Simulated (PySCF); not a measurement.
Correlation energy of Cf⁷¹⁺ (californium, charge +71)

Starting occupation: [Ar] 3d9, 3d3/2 with m_j = -1/2, +1/2, +3/2, 3d5/2 with m_j = -5/2, -3/2, -1/2, +1/2, +3/2, +5/2. All numbers are calculated (PySCF 2.14, X2C-1e with screened-nucleus spin-orbit coupling, Gaussian nucleus, in an even-tempered Gaussian basis (15 s from 26 bohr⁻², ratio 2.8; 13 p from 34 bohr⁻², ratio 2.8; 8 d from 34 bohr⁻², ratio 2.8; 3 f from 120 bohr⁻², ratio 3)). Frozen: [Ne]; 17 electrons correlated; the 70 highest virtual spinors left out.

MP2 pair energies summed by pair of shells (mhartree):

| pair | energy | share (%) |
| --- | --- | --- |
| 3d3/2-3d5/2 | -138.85 | 21.7 |
| 3d5/2-3d5/2 | -130.66 | 20.5 |
| 3d5/2-3p3/2 | -71.74 | 11.2 |
| 3d5/2-3p1/2 | -53.15 | 8.3 |
| 3d3/2-3p3/2 | -39.70 | 6.2 |
| 3d5/2-3s1/2 | -30.94 | 4.8 |
| 3p1/2-3p3/2 | -30.11 | 4.7 |
| 3d3/2-3p1/2 | -29.15 | 4.6 |
| 3d3/2-3d3/2 | -28.56 | 4.5 |
| 3p3/2-3p3/2 | -26.95 | 4.2 |
| 3p3/2-3s1/2 | -18.69 | 2.9 |
| 3d3/2-3s1/2 | -15.99 | 2.5 |
| 3p1/2-3s1/2 | -11.54 | 1.8 |
| 3p1/2-3p1/2 | -7.45 | 1.2 |
| 3s1/2-3s1/2 | -5.10 | 0.8 |

Total MP2 correlation energy: -638.57 mhartree.

At this charge the one-electron X2C treatment keeps the bare 1/r₁₂, with no two-electron picture change or Breit term. The effect here is smaller than on the frozen 1s shell.
